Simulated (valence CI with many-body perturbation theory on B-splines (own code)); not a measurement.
# Isoelectronic trend, 21 electrons, Es78+ to Rf83+

Computed by relativistic CI+MBPT: three valence electrons over a frozen Dirac-Fock core [Ar], a basis of 9 s, 9 p, 10 d, 8 f, 5 g, 3 h, 1 i functions for each j, with the one-electron correlation potential Σ1, the two-electron term Σ2, the three-electron term Σ3, Breit, model QED; selected CI, second order for the rest (own B-spline code, finite nucleus). Basis and details of the method differ along the sequence, and some ions are missing.

Excitation energies in eV above the lowest level of each ion. Labels name the leading LS component, so a column can jump where levels mix; a blank means that no level of the computed list carries the label, and where several do, the lowest of them is shown. The ionisation energies from NIST are mostly theoretical or semi-empirical. By estimate, terms of the open shell hold to 2 to 4 % up to charges of about 25 and to about 1 % beyond; near the neutral end and where shells cross, configurations can be misplaced by 0.1 to 0.6 eV.

```tsv
Ion	Lowest level	IE (eV)	IE, NIST (eV)	3d3 4F_5/2	3d3 4P_3/2	3d3 2H_9/2	3d3 2G_7/2	3d3 4P_1/2
Es78+	3d3 2D_3/2	10596	10590 ± 120	276.8	285.3	288.4	290.7	293.1
Fm79+	3d3 2D_3/2	10863	10860 ± 140	290.3	299.0	302.0	304.4	306.9
Md80+	3d3 2D_3/2	11133	11130 ± 150	304.4	313.2	316.1	318.6	321.1
No81+	3d3 2D_3/2	11407	11410 ± 160	319.0	327.9	330.7	333.3	335.9
Lr82+	3d3 2D_3/2	11685	11680 ± 170	334.1	343.1	345.8	348.5	351.2
Rf83+	3d3 2D_3/2	11966	11960 ± 190	349.7	358.9	361.5	364.2	367.0
```

**Question.** Does the computed ground configuration or its J change in this range?

**Answer.** No, it stays 3d3 with J = 3/2; its leading component is 44 % 2D at the start and 44 % 2D at the end, where the leading jj configuration holds 100 %.

Shares of the ionisation energy in eV, for some of the ions:

| Ion | Σ1 | Σ2 | Σ3 | Breit | QED |
| --- | --- | --- | --- | --- | --- |
| Es78+ | 2.92 | 6.60 | 0.0671 | -14.5 | 0.591 |
| Md80+ | 2.95 | 6.63 | 0.0662 | -15.6 | 0.613 |
| Lr82+ | 2.98 | 6.66 | 0.0654 | -16.8 | 0.632 |

Time and hardware: 6 timed runs behind this needed 20 to 34 s of wall time each (median 25 s), on one thread of various Arm Neoverse and Intel Xeon processors. The hosts were shared with other jobs, which can slow a run.
